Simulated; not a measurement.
Species: Pu V. Configuration: [Rn] 5f4.

Calculated with a radial shooting solver on a logarithmic mesh with Libxc functionals: scalar-relativistic Kohn-Sham, PBEsol, spin-polarised, spherical densities, finite nucleus; open shells are filled with parallel spins first (spin-orbit coupling, left out, can overturn this in heavy ions); Fermi nuclear charge, rms radius 5.8948 fm.

Energy parts (eV):
| part | energy |
|---|---|
| total | -803807.65 |
| kinetic | 952478.14 |
| electron-nucleus | -2037728.21 |
| Hartree | 294562.11 |
| exchange-correlation | -13119.69 |

Orbitals (lengths in bohr, moments of r in powers of bohr; <r^-3> diverges for s and p1/2; r(90%) holds 90 % of the orbital's charge):
orbital,occ.,eigenvalue (eV),<r>,<1/r>,<r^-3>,r(90%)
1s down,1,-122179.4,0.01323,127.4,-,0.0246
1s up,1,-122179.4,0.01323,127.4,-,0.0246
2s up,1,-23071.65,0.05551,30.05,-,0.0868
2s down,1,-23071.63,0.05551,30.05,-,0.0868
2p up,3,-19046.89,0.05200,24.82,52050,0.0851
2p down,3,-19046.87,0.05200,24.82,52050,0.0851
3s up,1,-5898.526,0.1432,11.06,-,0.210
3s down,1,-5898.073,0.1432,11.06,-,0.210
3p up,3,-4786.517,0.1479,9.596,12730,0.221
3p down,3,-4786.046,0.1479,9.596,12730,0.221
3d up,5,-3849.320,0.1347,8.881,1388,0.208
3d down,5,-3848.948,0.1347,8.881,1388,0.208
4s up,1,-1553.347,0.3094,4.836,-,0.442
4s down,1,-1553.039,0.3095,4.835,-,0.442
4p up,3,-1190.119,0.3341,4.233,3387,0.482
4p down,3,-1189.852,0.3341,4.233,3386,0.482
4d up,5,-834.3914,0.3463,3.824,338.0,0.512
4d down,5,-834.0970,0.3462,3.824,337.9,0.512
4f up,7,-461.3981,0.3404,3.484,76.26,0.526
4f down,7,-460.9478,0.3403,3.484,76.26,0.526
5s up,1,-381.6844,0.6394,2.198,-,0.902
5s down,1,-380.1853,0.6383,2.203,-,0.900
5p up,3,-267.9778,0.7203,1.892,823.3,1.02
5p down,3,-266.0261,0.7187,1.897,829.0,1.02
5d up,5,-150.7100,0.8393,1.579,67.83,1.22
5d down,5,-148.3252,0.8374,1.584,68.43,1.22
6s up,1,-90.6048,1.375,0.9618,-,1.94
6s down,1,-88.2761,1.384,0.9543,-,1.96
6p up,3,-61.6648,1.652,0.7831,149.7,2.35
6p down,3,-59.8968,1.670,0.7728,144.4,2.38
5f up,4,-44.2052,1.219,1.071,7.830,1.90
5f down,0,-41.7561,1.236,1.062,7.731,1.94

The highest occupied level is 5f up at -44.205 eV. The electron density at the nucleus is 8.014e+06 e/bohr^3 (large components only).

Run time: the calculation behind this took 0.34 s (wall time) on one thread (processor not recorded).
